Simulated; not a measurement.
Species: C3H3, charge 1, singlet. A triplet may lie lower; no result for it is given here. C3H3+ (parent SMILES C#C[CH2], singlet).
B3LYP-D3(BJ)/def2-TZVP minimum from the program:
```xyz
6

C      1.3051    -0.1903     0.1600
C      0.1029    -0.0150     0.0126
C     -1.2145     0.1771    -0.1489
H      2.3600    -0.3441     0.2893
H     -1.5876     1.0465    -0.6881
H     -1.9337    -0.5331     0.2564
```
Charge +1, spin multiplicity 1.

Total energies in aug-cc-pVDZ, 14 correlated electrons, 3 frozen orbitals. Radicals and triplets start from unrestricted determinants; spin-orbit coupling is neglected. Cores are frozen in correlated methods. No relativity. The restricted determinant of C3H3+ (parent SMILES C#C[CH2], singlet) is unstable towards broken spin symmetry in at least one set run. The spin of C3H3+ (parent SMILES C#C[CH2], singlet) was assumed, and the state is the lowest solution found for it.

```csv
method,program,energy (Eh),minus CCSDT(Q) (mEh)
HF,unnamed code,-114.96077,410.00
MP2,unnamed code,-115.32049,50.28
CCSD,unnamed code,-115.34901,21.76
CCSD(T),unnamed code,-115.36809,2.69
CCSDT(Q),unnamed code,-115.37077,0.00
```

Rough core times of the program's runs on a shared machine: CCSD(T) under 20 s, CCSDT(Q) 5 min.
